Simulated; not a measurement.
Start from `C[S][Al]([OH])[SiH3]` and change one atom or group to get `C[O][Al]([OH])[SiH3]`.

PBE0-D4/def2-TZVP geometries, multiplicity 1. Each molecule was computed in one conformer, which needn't be the lowest.

```
                                      property  `C[S][Al]([OH])[SiH3]`
             LUMO energy (PBE/def2-TZVPP) / eV                   -1.78
           HOMO–LUMO gap (PBE/def2-TZVPP) / eV                    4.18
         LUMO energy (ωB97M-V/def2-TZVPP) / eV                    0.63
size of the dipole moment (PBE/def2-TZVPP) / D                    0.96
       HOMO–LUMO gap (ωB97M-V/def2-TZVPP) / eV                    9.96
           HOMO energy (B3LYP/def2-TZVPP) / eV                   -6.90
```

**Question.** Give the same properties after the change, and the shifts. (Estimate.)

**Answer.** The program gave:
```tsv
property	`C[O][Al]([OH])[SiH3]`	shift
LUMO energy (PBE/def2-TZVPP) / eV	-1.58	0.20
HOMO–LUMO gap (PBE/def2-TZVPP) / eV	4.87	0.69
LUMO energy (ωB97M-V/def2-TZVPP) / eV	0.85	0.22
size of the dipole moment (PBE/def2-TZVPP) / D	1.36	0.40
HOMO–LUMO gap (ωB97M-V/def2-TZVPP) / eV	10.69	0.73
HOMO energy (B3LYP/def2-TZVPP) / eV	-7.52	-0.62
```

With PBE0 the HOMO falls by 0.59 eV and the LUMO rises by 0.23 eV, so the gap widens by about 0.82 eV. PBE moves the HOMO by -0.49 eV and ωB97M-V by -0.51 eV. Dipoles are sizes alone; their direction can turn.

B3LYP here is the variant with VWN-RPA as its local correlation; programs differ in this.

Positive LUMOs are unbound, so they and the gaps depend on the basis.

Wall times of runs on species here (12 atoms): PBE0-D4/def2-TZVPP single point (2 runs), 3.6 to 3.9 s each; B97M-V/def2-TZVPP single point, 4.2 s; wB97M-V/def2-TZVPP single point (2 runs), 13 to 14 s each; PBE0-D4/def2-TZVP relaxation (2 runs), 25 s to 1.8 min each; PBE0-D4/def2-TZVP vibrational analysis, 94 s. They ran on 4 threads of Arm Neoverse V1 or Arm Neoverse V2 (where recorded). Some hosts were shared with other jobs. The program was a development build.
